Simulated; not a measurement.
# Abstraction of H: C2H6O2Si + GeH3(CH2) → C2H5O2Si + GeH3(CH3)

Species: C2H6O2Si `CC(=O)O[SiH3]`, singlet; GeH3(CH2), doublet; C2H5O2Si `CC(=O)O[SiH2]`, doublet; GeH3(CH3) (methyl germane), singlet. A radical takes H: the energy is the difference in strength between the Si–H bond broken and the C–H bond made.

Shapes, held fixed at every level: PBE0-D4/def2-TZVP. Flexible molecules stand in one conformer, not always the lowest. Programs: an electronic-structure code. The zero-point and thermal change to 298 K, harmonic and unscaled (PBE0-D4/def2-TZVP), is +10.4 kJ/mol.

**Question.** Estimate ΔH(298 K) of this reaction.

**Answer.** The highest level, CCSD(T)/def2-TZVPP, gives ΔH(298 K) = -35.9 kJ/mol; the levels span -66.8 to -6.2. The column of differences is taken from that level and isn't an error. No measured value is set beside it here. Open shells run unrestricted unless RO is named. Relativity is left out for Ge unless named. Correlated rows may include outer-core shells of Ge, which these sets cover unevenly.

| level | kind | ΔH(298 K) (kJ/mol) | less CCSD(T)/def2-TZVPP |
| --- | --- | --- | --- |
| HF/def2-SVP | Hartree–Fock | -8.1 | +27.8 |
| HF/def2-TZVPP | Hartree–Fock | -6.2 | +29.7 |
| SPW92/def2-TZVPP | LDA | -66.8 | -30.9 |
| r2SCAN-D4/def2-TZVPP | meta-GGA | -37.1 | -1.2 |
| B3LYP-D4/def2-TZVPP | global hybrid | -39.0 | -3.1 |
| PBE0-D4/def2-TZVPP | global hybrid | -45.8 | -9.9 |
| MP2/def2-SVP | perturbation theory | -47.5 | -11.6 |
| CCSD(T)/def2-TZVPP | coupled cluster or CI | -35.9 | 0.0 |

Time and hardware: 28 timed runs behind this (inputs of 7 to 11 atoms) took 1.1 s to 21 min of wall time each (median 4.6 s), on 2 to 4 threads of Arm Neoverse V2 (where recorded). Among them: PBE0-D4/def2-TZVPP single point (4 runs), 2.6 to 4.5 s each; PBE0-D4/def2-TZVP vibrational analysis (4 runs), 63 s to 2.3 min each. This isn't a like-for-like benchmark. Some hosts were shared, and the program was a development build.
